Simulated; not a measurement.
All-electron atom: the technetium ion Tc+ in [Kr] 4d5 5s1. Method: Dirac Kohn-Sham, BLYP, spin-unpolarised, spherical densities, finite nucleus; open shells fill j = l - 1/2 first; Fermi nuclear charge, rms radius 4.4112 fm; computed with a radial shooting solver on a logarithmic mesh with Libxc functionals.

Normalised radial functions P(r) = r R(r) (large component), r in bohr:

r,4d3/2,4d5/2
0.001798,0.0000,0.0000
0.002398,0.0000,0.0000
0.003198,0.0000,0.0000
0.004231,0.0001,0.0000
0.005644,0.0001,0.0001
0.007527,0.0003,0.0002
0.01004,0.0006,0.0005
0.01339,0.0013,0.0011
0.01786,0.0028,0.0025
0.02382,0.0060,0.0055
0.03177,0.0125,0.0117
0.04204,0.0249,0.0235
0.05607,0.0484,0.0462
0.07478,0.0891,0.0859
0.09974,0.1531,0.1486
0.133,0.2397,0.2343
0.1774,0.3324,0.3269
0.2366,0.3902,0.3865
0.3156,0.3539,0.3542
0.4176,0.1829,0.1886
0.557,-0.1238,-0.1132
0.7429,-0.4773,-0.4647
0.9908,-0.7427,-0.7326
1.322,-0.8153,-0.8110
1.763,-0.7021,-0.7040
2.351,-0.4920,-0.4979
3.135,-0.2782,-0.2847
4.149,-0.1243,-0.1289
5.533,-0.0385,-0.0406
7.38,-0.0074,-0.0080
9.843,-0.0008,-0.0009

4d3/2: eigenvalue -14.062 eV, 1 radial node at r = 0.501 bohr, <r> = 1.67 bohr, 90 % of the charge inside 2.67 bohr. 4d5/2: eigenvalue -13.767 eV, 1 radial node at r = 0.505 bohr, <r> = 1.69 bohr, 90 % of the charge inside 2.71 bohr.

The run behind this needed 0.16 s on one thread (processor not recorded).
